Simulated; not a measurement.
Reactions of C₅H₈O, SMILES `C=C(C=O)CC`.

Computed with an electronic-structure code on PBE0-D4/def2-TZVP structures; ΔE is electronic, products minus reactants. CCSD(T)/CBS adds triple-zeta CCSD(T) − MP2 to the extrapolated MP2 energy (def2 sets, frozen cores). This one scheme is used for every species. DFT in def2-TZVPP. Elements past krypton have def2 core potentials. For In outer-core shells are correlated without core-valence functions, which leaves a few kJ/mol of doubt a bond. Each species was taken in one conformer, which may not be the lowest.

| reaction | ωB97M-V (kJ/mol) | r2SCAN-D4 (kJ/mol) | CCSD(T)/CBS(def2) (kJ/mol) |
| --- | --- | --- | --- |
| `C=C(C=O)CC` + `CC` → `C=C(CC)CC` + `C=O` | 50 | 61 | 48 |
| `C=C(C=O)CC` + CH₃OH → `COC=O` + `C=CCC` | -39 | -41 | -32 |
| `C=C(C=O)CC` + `[CH3][In]([NH2])[Cl]` → `C[NH][In]([CH3])[Cl]` + `C=C(C)C=O` | 42 | 40 | 43 |
| `C=C(C=O)CC` + `O[SiH3]` → `O=CO[SiH3]` + `C=CCC` | -18 | -17 | -11 |
| `C=C(C=O)CC` + `CCC(C)Cl` → `CC(C)C(C)Cl` + `C=C(C)C=O` | -3 | -3 | -3 |

Largest T1 diagnostic: 0.016, for `O=CO[SiH3]`.

Wall times of runs on species here: PBE0-D4/def2-TZVP vibrational analysis (11 runs), 4 s to 3.5 min each. They ran on 2 to 4 threads of Arm Neoverse V1 or Arm Neoverse V2 (where recorded). Some shared hosts; development build.
